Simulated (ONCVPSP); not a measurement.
## Logarithmic derivatives: chromium (Cr), ONCV

- Element: chromium
- Generator: ONCVPSP 4.0.1
- Type: optimised norm-conserving Vanderbilt (ONCV)
- Functional: PBE
- Relativity: scalar-relativistic
- Frozen core: [Ne]
- Valence charge: 14
- Reference configuration: 3s2 3p6 3d5.5 4s0.5
- Partial waves: 3s+4s: rc 1.35 bohr, ncon 4, nbas 7, qcut 10.4 1/bohr, 2 projectors; 3p: rc 1.00 bohr, ncon 4, nbas 9, qcut 8.8 1/bohr, 2 projectors, debl 2.6 Ha; 3d: rc 2.20 bohr, ncon 4, nbas 8, qcut 7.1 1/bohr, 2 projectors, debl 2.6 Ha
- Local potential: polynomial inside 0.80 bohr (lpopt 5, dvloc0 4 Ha)
- Core correction: none

The phase is arctan(r·R′/R) of the radial function R(r), unwrapped; energies in Ha, scanned from -4 to 5 Ha. A pole is an energy at which the radial function vanishes at the test radius. The pseudo phase is shifted by a multiple of π to meet the all-electron one at the reference energy, and phase errors are pseudo minus all-electron; the curves can meet again beyond the range given. Levels narrower than the energy grid can be missing from the lists of poles.

For each channel, where are the poles, and over which energies does the pseudopotential scatter like the atom?

```csv
channel,radius (bohr),reference energy (Ha),"poles, all-electron","poles, pseudo",unbroken range about the reference energy with phases within 0.05 rad,phase error 1 Ha above the reference energy (rad)
s,1.37,-0.14,-1.80,-1.80,the whole range,-0.000
p,1.01,-1.62,2.52,2.51,the whole range,-0.000
d,2.23,-0.07,"0.15, 3.31","0.15, 3.32",below 5.0,+0.000
```

Phases in the s channel:

```
E (Ha)  all-electron  pseudo
 -3.98         0.572   0.572
 -3.74         0.255   0.255
 -3.50        -0.201  -0.201
 -3.26        -0.669  -0.669
 -3.02        -1.004  -1.004
 -2.78        -1.214  -1.214
 -2.54        -1.350  -1.350
 -2.30        -1.444  -1.444
 -2.06        -1.513  -1.513
 -1.82        -1.567  -1.567
 -1.58        -1.612  -1.612
 -1.34        -1.650  -1.650
 -1.10        -1.685  -1.685
 -0.86        -1.717  -1.717
 -0.62        -1.748  -1.748
 -0.38        -1.779  -1.779
 -0.14        -1.811  -1.811
  0.10        -1.844  -1.844
  0.34        -1.880  -1.880
  0.58        -1.920  -1.920
  0.82        -1.965  -1.965
  1.06        -2.018  -2.018
  1.30        -2.080  -2.081
  1.54        -2.157  -2.157
  1.78        -2.253  -2.253
  2.02        -2.375  -2.376
  2.26        -2.533  -2.534
  2.50        -2.733  -2.735
  2.74        -2.975  -2.978
  2.98        -3.241  -3.245
  3.22        -3.498  -3.502
  3.46        -3.718  -3.723
  3.70        -3.894  -3.899
  3.94        -4.031  -4.035
  4.18        -4.137  -4.141
  4.42        -4.220  -4.223
  4.66        -4.285  -4.289
  4.90        -4.339  -4.343
```

Timing: the ONCVPSP run behind this took 4.2 s (wall time) on one thread (processor not recorded).
